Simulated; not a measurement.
`CBC1[SiH2][SiH2]1` + CH₃OH → `CBOC` + `C1[SiH2][SiH2]1` at 298.15 K and 1 bar (ligand exchange at a B–C bond).

Isolated molecules relaxed with PBE0-D4/def2-TZVP; ΔE leaves out vibrations. CBS: MP2 limit from def2 TZ/QZ plus the TZ coupled-cluster correction, frozen cores. This one scheme is used for every species. Each species was taken in one conformer, which may not be the lowest.

```tsv
species	CCSD(T)/CBS energy (Eh)	H − E (kJ/mol)	S (J/(mol·K))
`CBC1[SiH2][SiH2]1`	-684.44409	285.3	379.3
CH₃OH	-115.61712	146.3	238.2
`CBOC`	-180.32625	259.7	309.5
`C1[SiH2][SiH2]1`	-619.77066	170.4	288.4
```

H − E and S are ideal-gas, rigid-rotor, harmonic terms from PBE0-D4/def2-TZVP, for one conformer and one mirror image of each species. 1 Eh = 2625.50 kJ/mol, R = 8.31446 J/(mol·K).

Q: By hand: ΔE, ΔH, ΔS and ΔG.

A: ΔE = (-180.32625) + (-619.77066) − (-684.44409) − (-115.61712) = -0.03570 Eh = -93.7 kJ/mol. Δ(H − E) = 259.7 + 170.4 − 285.3 − 146.3 = -1.5, so ΔH = -95.2 kJ/mol. ΔS = 309.5 + 288.4 − 379.3 − 238.2 = -19.6 J/(mol·K). ΔG = -95.2 − 298.15 × (-19.6)/1000 = -89.4 kJ/mol.

Q: By hand: the equilibrium constant, and the temperature at which ΔG would vanish if ΔH and ΔS stayed fixed.

A: log₁₀ K = −ΔG/(RT ln 10) = 15.7. ΔG = 0 at ΔH/ΔS = 4857 K, far beyond where these terms or the molecules hold.

ΔH outweighs TΔS. A doubt of 5 kJ/mol in ΔE shifts log₁₀ K by 0.9 here. Other conformers and mirror images would add mixing entropy, several J/(mol·K) or more a flexible species. Modes under 60 cm⁻¹, often nearly free rotors, make the harmonic entropy too high. These are equilibria of isolated gas molecules and say nothing of rates. Largest T1 diagnostic: 0.013 (customary marks: 0.02 for closed shells, 0.045 for open ones).

Wall-clock times of runs on species here (6 to 14 atoms): PBE0-D4/def2-TZVP relaxation (4 runs), 6 to 64 s each; PBE0-D4/def2-TZVP vibrational analysis (4 runs), 29 s to 3.6 min each. They ran on 2 to 4 threads of AMD EPYC 7B13 or Arm Neoverse V2 (where recorded). Some hosts were shared, so the times are rough. The program was a development build.
